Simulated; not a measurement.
Calculated with an electronic-structure code (gas phase, PBE0-D4/def2-TZVP geometries, no zero-point term in ΔE). CBS: MP2 limit from def2 TZ/QZ plus the TZ coupled-cluster correction, frozen cores. This one scheme is used for every species. DFT in def2-TZVPP. HSE06 is defined as in plane-wave codes. Elements past krypton have def2 core potentials. For Mo outer-core shells are correlated without core-valence functions, which leaves a few kJ/mol of doubt a bond.

`[O]=[Mo](=[O])([F])[Cl]` + CH₄ → `[CH3][Mo](=[O])(=[O])[Cl]` + H–F  (formal exchange of groups at a Mo–F bond)

Problem. Is it downhill or uphill in electronic energy at CCSD(T)/CBS, and by how much? (Best estimate.)

Solution. The calculation gave: Uphill: ΔE = +27.5 kcal/mol.

Problem. What do these levels give: PBE-D4, revPBE-D4, HSE06, HF/def2-SVP, CCSD/def2-SVP, CCSD(T)/def2-TZVPP? (An estimate is asked.)

Solution. Computed: PBE-D4 32.3, revPBE-D4 32.1, HSE06 31.0, HF/def2-SVP 32.6, CCSD/def2-SVP 31.8, CCSD(T)/def2-TZVPP 28.2 kcal/mol.

Largest T1 diagnostic among the species: 0.025, so the coupled-cluster value is less sure than usual.

Leaving LDA and LC-ωPBE aside and taking each functional with its dispersion term where it has one, the values, not all of them listed here, spread over 6.0 kcal/mol, from PBE-QIDH to B97M-V. LDA lies −2.1 kcal/mol from PBE without D4. From BLYP to BHLYP (50 % exact exchange), in def2-TZVPP and without D4, ΔE moves by −3.7 kcal/mol.

Wall-clock times of runs on species here (2 to 8 atoms): revPBE-D4/def2-TZVPP single point (4 runs), 0.15 to 6.5 s each on 2 to 4 threads; CCSD(T)/def2-TZVPP single point (4 runs), 0.25 s to 1.8 min each on 2 to 4 threads, plus one NVIDIA H100 GPU for one of the runs. The processor was Arm Neoverse V1 (where recorded). Some hosts and some GPUs were shared with other jobs. The program was a development build.
